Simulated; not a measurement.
The numbers below are computed, except where a source is named.
The strontium ion Sr3+, configuration [Ar] 3d10 4p5 5s2 (not the ground configuration). Level of theory: scalar-relativistic Kohn-Sham, PBEsol, spin-polarised, spherical densities, finite nucleus; open shells are filled with parallel spins first (spin-orbit coupling, left out, can overturn this in heavy ions); Fermi nuclear charge, rms radius 4.224 fm (a radial shooting solver on a logarithmic mesh with Libxc functionals).

Unscreened Slater integrals over Kohn-Sham orbitals (hartree). They are taken over the spin-up orbitals. Empty in this configuration: 4s.

F0(5s,5s): 0.31162
F0(5s,4p): 0.38075
G1(5s,4p): 0.035461
F0(5s,3d): 0.42218
G2(5s,3d): 0.014421
F0(5s,4s): 0.38656
G0(5s,4s): 0.023461
F0(4p,4p): 0.63713
F2(4p,4p): 0.33837
F0(4p,3d): 0.82022
F2(4p,3d): 0.19268
G1(4p,3d): 0.064603
G3(4p,3d): 0.061541
F0(4p,4s): 0.66746
G1(4p,4s): 0.45415
F0(3d,3d): 1.8430
F2(3d,3d): 0.89596
F4(3d,3d): 0.56659
F0(3d,4s): 0.89149
G2(3d,4s): 0.078513
F0(4s,4s): 0.70355

Derived for the open shells (J is the average intra-shell exchange parameter used in DFT+U). 4p: J = F2/5 = 0.06767 hartree.

Time and hardware: the calculation behind this took 0.24 s of wall time on one thread (processor not recorded).
